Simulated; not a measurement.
Reaction (ligand exchange at the Sn–C bond): `F[CH2][SnH2][Br]` + NH₃ → `[NH2][SnH2][Br]` + fluoromethane

Computed with an electronic-structure code on PBE0-D4/def2-TZVP structures; ΔE is electronic, products minus reactants. CCSD(T)/CBS is the MP2 limit (def2-TZVPP, def2-QZVPP) plus CCSD(T) − MP2 in def2-TZVPP, frozen cores. This one scheme is used for every species. Functionals use def2-TZVPP. B3LYP here is the variant with VWN-RPA as its local correlation; programs differ in this. def2 core potentials past Kr. For Br, Sn outer-core shells are correlated without core-valence functions, which leaves a few kJ/mol of doubt a bond. Scalar relativity is left out up to krypton. Each species was taken in one conformer, which may not be the lowest.

```csv
level,ΔE (kJ/mol),difference from CCSD(T)/CBS
LDA (SPW92),-21.8,8.6
PBE0-D4,-25.9,4.5
B3LYP-D4,-28.3,2.1
BLYP,-26.9,3.5
r2SCAN0,-29.7,0.7
BHLYP,-34.7,-4.3
SCS-MP2/def2-TZVPP,-34.6,-4.2
CCSD(T)/def2-TZVPP,-30.1,0.3
SCS-MP2/def2-QZVPP,-35.1,-4.7
CCSD/CBS(def2),-31.5,-1.1
CCSD(T)/CBS,-30.4,0
```

Largest T1 diagnostic among the species: 0.011.

Leaving LDA and LC-ωPBE aside and taking each functional with its dispersion term where it has one, the values, not all of them listed here, spread over 10.9 kJ/mol, from BHLYP-D4 to PBE-D4. From PBE to PBE0 (25 % exact exchange), in def2-TZVPP and without D4, ΔE moves by −3.6 kJ/mol. In def2-TZVPP, CCSD(T) changes the Hartree–Fock value by +12.7 kJ/mol (the triples alone add +1.1 kJ/mol) and MP2 changes it by +10.3 kJ/mol.

CCSD(T)/CBS has its own doubt, a few kJ/mol and more with outer-core shells, so smaller differences from it don't rank the levels.

Wall times of runs on species here (4 to 8 atoms): PBE0-D4/def2-TZVPP single point (4 runs), 0.46 to 3.1 s each; LC-wPBE/def2-TZVPP single point (3 runs), 0.75 to 2.6 s each; PBE0-D4/def2-TZVP relaxation (4 runs), 2.4 to 62 s each; PBE0-D4/def2-TZVP vibrational analysis (4 runs), 7.5 s to 2.2 min each. They ran on 2 to 4 threads of AMD EPYC 7R13 or Intel Xeon Platinum 8488C (where recorded). Some hosts were shared, and the program was a development build.
